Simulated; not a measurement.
The numbers below are computed, except where a source is named.
Fr LV, configuration [Ar] 3d10 4s2 4p3. Level of theory: scalar-relativistic Kohn-Sham, LDA (Slater exchange, VWN5 correlation), spin-polarised, spherical densities, finite nucleus; open shells are filled with parallel spins first (spin-orbit coupling, left out, can overturn this in heavy ions); Fermi nuclear charge, rms radius 5.6951 fm (a radial shooting solver on a logarithmic mesh with Libxc functionals).

Radial electron density D(r) = 4 pi r^2 rho(r):

```
   r/bohr * D(r) (the largest magnitude, 165, reaches the edge; | marks zero)
 0.001329 |       *
 0.001499 |        *
  0.00169 |          *
  0.00189 |            *
 0.002131 |              *
 0.002403 |                *
 0.002709 |                  *
 0.003055 |                     *
 0.003444 |                       *
 0.003852 |                          *
 0.004343 |                             *
 0.004897 |                               *
 0.005521 |                                  *
 0.006225 |                                    *
 0.007019 |                                      *
 0.007914 |                                       *
 0.008852 |                                        *
 0.009981 |                                        *
  0.01125 |                                        *
  0.01269 |                                       *
  0.01431 |                                     *
  0.01613 |                                    *
  0.01804 |                                   *
  0.02034 |                                   *
  0.02293 |                                     *
  0.02586 |                                       *
  0.02916 |                                           *
  0.03287 |                                               *
  0.03677 |                                                   *
  0.04146 |                                                     *
  0.04674 |                                                      *
   0.0527 |                                                    *
  0.05942 |                                                *
    0.067 |                                            *
  0.07494 |                                         *
  0.08449 |                                       *
  0.09526 |                                         *
   0.1074 |                                            *
   0.1211 |                                               *
   0.1365 |                                               *
    0.154 |                                          *
   0.1722 |                                   *
   0.1942 |                          *
   0.2189 |                  *
   0.2468 |             *
   0.2783 |          *
   0.3138 |        *
   0.3509 |       *
   0.3957 |    *
   0.4461 |  *
    0.503 |*
   0.5672 *
   0.6395 *
   0.7153 *
   0.8064 *
   0.9093 *
```

D(r) has 3 maxima, at r = 0.00951, 0.0453, 0.128 bohr, and minima at 0.0189, 0.0831 bohr, inside which lie 1.86, 10.87 electrons.

Run time: the run behind this took 0.18 s of wall time on one thread (processor not recorded).
